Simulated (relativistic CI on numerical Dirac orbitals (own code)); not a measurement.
## Calculated levels, Ds XXXII

Calculated at this level of theory: Dirac-Coulomb-Breit CI, separate exchange-only KLI orbitals for each configuration, model QED, unscaled Slater integrals (own radial code, finite nucleus).

Configurations in the expansion (outside the closed core [Kr] 4d10 4f14): 5s2.5p6.5d10.5f, 5s2.5p6.5d10.6s, 5s2.5p6.5d10.6p, 5s2.5p6.5d10.5g, 5s2.5p6.5d9.5f2, 5s2.5p6.5d9.5f.6s, 5s2.5p6.5d10.6d, 5s2.5p6.5d9.5f.5g, 5s2.5p5.5d10.5f2, 5s2.5p6.5d10.7s, 5s2.5p6.5d10.6f, 5s2.5p6.5d9.5f.6p, 5s2.5p6.5d10.7p, 5s2.5p5.5d10.5f.5g, 5s2.5p6.5d10.6g, 5s.5p6.5d10.5f2, 5s2.5p6.5d10.7d, 5s2.5p5.5d10.5f.6s, 5s2.5p6.5d10.8s, 5s2.5p6.5d10.8p. Double excitations out of closed p, d and f shells are left out; levels of such configurations are missing from the list, as are those of other unlisted configurations, and high levels can miss mixing partners.

The lowest level is 5s2.5p6.5d10.5f 2F°_5/2, with 100 % of that term; Hund's rules for 5s2.5p6.5d10.5f give 2F° with J = 5/2, in agreement.

| No. | Configuration | Term | J | E (cm⁻¹) | % | Landé g | Lifetime (s) |
| --- | --- | --- | --- | --- | --- | --- | --- |
| 1 | 5s2.5p6.5d10.5f | 2F° | 5/2 | 0 | 100 | 0.854 |  |
| 2 | 5s2.5p6.5d10.5f | 2F° | 7/2 | 63449 | 100 | 1.140 | 3.40e-04 |
| 3 | 5s2.5p6.5d10.6s | 2S | 1/2 | 159740 | 99 | 1.999 | 1.93e+03 |
| 4 | 5s2.5p6.5d10.6p | 2P° | 1/2 | 561740 | 99 | 0.663 | 5.64e-11 |
| 5 | 5s2.5p6.5d10.6p | 2P° | 3/2 | 1201702 | 99 | 1.332 | 3.61e-12 |
| 6 | 5d9.5f2(3H) | 4F | 5/2 | 1519872 | 42 | 0.934 | 5.58e-09 |
| 7 | 5d9.5f2(3H) | 4F | 3/2 | 1520295 | 88 | 0.462 | 2.28e-08 |
| 8 | 5d9.5f2(3H) | 4G | 7/2 | 1535406 | 36 | 1.002 | 2.39e-09 |
| 9 | 5d9.5f2(3H) | 2K | 13/2 | 1549509 | 44 | 0.976 | 2.52e+01 |
| 10 | 5d9.5f2(3H) | 4H | 9/2 | 1554750 | 32 | 0.998 | 1.43e-09 |
| 11 | 5d9.5f2(3H) | 4G | 5/2 | 1556089 | 25 | 1.012 | 3.49e-09 |
| 12 | 5d9.5f2(3H) | 4I | 11/2 | 1565592 | 32 | 0.977 | 5.97e-03 |
| 13 | 5d9.5f2(3F) | 4D | 3/2 | 1571410 | 40 | 1.101 | 7.08e-10 |
| 14 | 5d9.5f2(3F) | 4F | 7/2 | 1574866 | 35 | 1.130 | 1.24e-08 |
| 15 | 5d9.5f2(3H) | 4G | 7/2 | 1576179 | 30 | 1.076 | 4.79e-09 |
| 16 | 5d9.5f2(3F) | 4P | 1/2 | 1583290 | 58 | 1.757 | 5.46e-08 |
| 17 | 5d9.5f2(3F) | 4F | 9/2 | 1588901 | 39 | 1.174 | 4.06e-08 |
| 18 | 5d9.5f2(3H) | 4H | 9/2 | 1591696 | 24 | 1.048 | 2.09e-09 |
| 19 | 5d9.5f2(3H) | 4F | 5/2 | 1597797 | 40 | 0.964 | 1.79e-10 |
| 20 | 5d9.5f2(3H) | 4K | 15/2 | 1597831 | 72 | 1.088 | 3.82e-04 |
| 21 | 5d9.5f2(3P) | 4D | 7/2 | 1600659 | 38 | 1.130 | 3.37e-09 |
| 22 | 5d9.5f2(3F) | 4H | 11/2 | 1605025 | 48 | 1.167 | 2.91e-04 |
| 23 | 5d9.5f2(3F) | 4H | 13/2 | 1611745 | 45 | 1.138 | 8.30e-04 |
| 24 | 5s2.5p6.5d10.5g | 2G | 7/2 | 1615644 | 35 | 0.925 | 2.93e-10 |
| 25 | 5d9.5f2(3F) | 2F | 5/2 | 1616656 | 29 | 1.088 | 5.00e-10 |
| 26 | 5d9.5f2(1I) | 2L | 17/2 | 1616665 | 56 | 1.107 | 1.38e-02 |
| 27 | 5d9.5f2(3F) | 2H | 9/2 | 1619001 | 48 | 0.995 | 3.57e-10 |
| 28 | 5d9.5f2(3H) | 4G | 9/2 | 1626536 | 48 | 1.104 | 2.00e-08 |
| 29 | 5d9.5f2(1G) | 2D | 3/2 | 1627075 | 64 | 0.943 | 1.92e-09 |
| 30 | 5d9.5f2(3H) | 4I | 13/2 | 1627354 | 43 | 1.060 | 2.08e-04 |
| 31 | 5d9.5f2(3F) | 4D | 5/2 | 1628116 | 36 | 1.248 | 2.69e-10 |
| 32 | 5d9.5f2(1G) | 2H | 11/2 | 1628376 | 31 | 1.062 | 2.44e-04 |
| 33 | 5d9.5f2(3F) | 4D | 1/2 | 1631417 | 43 | 0.741 | 1.59e-07 |
| 34 | 5d9.5f2(1G) | 2F | 7/2 | 1634696 | 27 | 1.105 | 1.29e-09 |
| 35 | 5s2.5p6.5d10.5g | 2G | 9/2 | 1640871 | 51 | 1.137 | 9.41e-11 |
| 36 | 5d9.5f2(3F) | 4P | 3/2 | 1644412 | 40 | 1.194 | 1.59e-10 |
| 37 | 5d9.5f2(3F) | 4H | 11/2 | 1648301 | 54 | 1.127 | 1.35e-04 |
| 38 | 5d9.5f2(1I) | 2H | 9/2 | 1654357 | 37 | 1.053 | 6.31e-10 |
| 39 | 5d9.5f2(3F) | 4D | 7/2 | 1659425 | 20 | 1.085 | 7.33e-10 |
| 40 | 5d9.5f2(3H) | 4K | 17/2 | 1661722 | 56 | 1.122 | 2.45e-04 |
| 41 | 5d9.5f2(3H) | 4I | 15/2 | 1662383 | 54 | 1.127 | 8.72e-04 |
| 42 | 5d9.5f2(1D) | 2D | 5/2 | 1666128 | 35 | 1.185 | 6.70e-11 |
| 43 | 5d9.5f2(1G) | 2I | 13/2 | 1666703 | 55 | 1.117 | 3.41e-04 |
| 44 | 5d9.5f2(1D) | 2F | 7/2 | 1668774 | 43 | 1.129 | 8.63e-10 |
| 45 | 5d9.5f2(3P) | 4F | 9/2 | 1673089 | 39 | 1.132 | 6.80e-10 |
| 46 | 5d9.5f2(3H) | 2H | 11/2 | 1676710 | 47 | 1.085 | 4.83e-05 |
| 47 | 5s2.5p6.5d9.5f.6s | 4P° | 1/2 | 1678879 | 89 | 2.433 | 5.53e-08 |
| 48 | 5d9.5f2(3P) | 4F | 7/2 | 1678902 | 47 | 1.166 | 1.34e-09 |
| 49 | 5d9.5f2(3P) | 2P | 3/2 | 1682889 | 27 | 1.181 | 2.20e-08 |
| 50 | 5d9.5f2(1G) | 2H | 11/2 | 1683669 | 52 | 1.126 | 2.75e-05 |
| 51 | 5d9.5f2(3F) | 4H | 13/2 | 1684333 | 46 | 1.131 | 2.46e-04 |
| 52 | 5d9.5f2(3P) | 2F | 5/2 | 1687821 | 48 | 1.086 | 1.23e-10 |
| 53 | 5d9.5f2(3P) | 2P | 1/2 | 1687953 | 41 | 1.472 | 7.74e-09 |
| 54 | 5d9.5f2(3H) | 4G | 5/2 | 1694942 | 41 | 0.873 | 3.07e-12 |
| 55 | 5d9.5f2(3F) | 2P | 3/2 | 1698035 | 43 | 1.174 | 7.08e-11 |
| 56 | 5s2.5p6.5d9.5f.6s | 4P° | 3/2 | 1699062 | 69 | 1.547 | 1.17e-07 |
| 57 | 5d9.5f2(1I) | 2K | 15/2 | 1701540 | 58 | 1.078 | 1.92e-04 |
| 58 | 5d9.5f2(3F) | 2D | 5/2 | 1703789 | 43 | 1.226 | 1.58e-10 |
| 59 | 5d9.5f2(1I) | 2H | 11/2 | 1705617 | 50 | 1.064 | 2.59e-05 |
| 60 | 5s2.5p6.5d9.5f.6s | 2P° | 1/2 | 1712223 | 71 | 0.542 | 4.31e-09 |
| 61 | 5d9.5f2(1D) | 2G | 9/2 | 1713763 | 43 | 1.139 | 2.70e-11 |
| 62 | 5s2.5p6.5d9.5f.6s | 4H° | 11/2 | 1727507 | 49 | 1.117 | 1.64e-06 |
| 63 | 5s2.5p6.5d9.5f.6s | 4D° | 5/2 | 1727824 | 48 | 1.309 | 4.40e-07 |
| 64 | 5d9.5f2(3F) | 4F | 3/2 | 1728874 | 32 | 0.907 | 2.41e-12 |
| 65 | 5s2.5p6.5d9.5f.6s | 2H° | 9/2 | 1731565 | 51 | 0.952 | 3.23e-08 |
| 66 | 5s2.5p6.5d9.5f.6s | 2D° | 3/2 | 1737819 | 34 | 0.862 | 4.14e-09 |
| 67 | 5d9.5f2(1D) | 2G | 9/2 | 1737987 | 47 | 1.175 | 1.23e-10 |
| 68 | 5d9.5f2(1I) | 2I | 13/2 | 1738201 | 46 | 1.104 | 9.04e-05 |
| 69 | 5d9.5f2(1D) | 2F | 7/2 | 1738889 | 47 | 1.132 | 5.28e-09 |
| 70 | 5s2.5p6.5d9.5f.6s | 4F° | 7/2 | 1744494 | 47 | 1.175 | 1.16e-06 |

Energies count from the lowest computed level; ° marks odd parity; lifetimes are radiative, by E1, M1, E2, M2, E3 decay to levels of this space only. Percentages are summed over parent terms; the parents shown are those of the largest component, closed shells are left out there.

The mean weight of the leading LS term, summed over parents, in these 70 levels is 49 %, and that of the leading jj configuration (from the same eigenvectors) 85 %, so jj coupling describes them better and the LS labels are nominal.

At this charge transitions that keep the count of f electrons are usually good to a few per cent. Terms inside the open d or f shell come out 10 to 20 % too wide with unscaled integrals. Levels that differ in their count of f electrons can be misplaced by several ten thousand cm⁻¹, since the correlation energy of f electrons is missing or only estimated; rates across such gaps can be off by orders of magnitude.

LS names give the leading component of a level, which can be under half, so a name can repeat, a term be missing and a line seem to break the LS rules.

The run behind this needed 2.5 s on one thread of Arm Neoverse V1. The host was shared, so the time is rough.
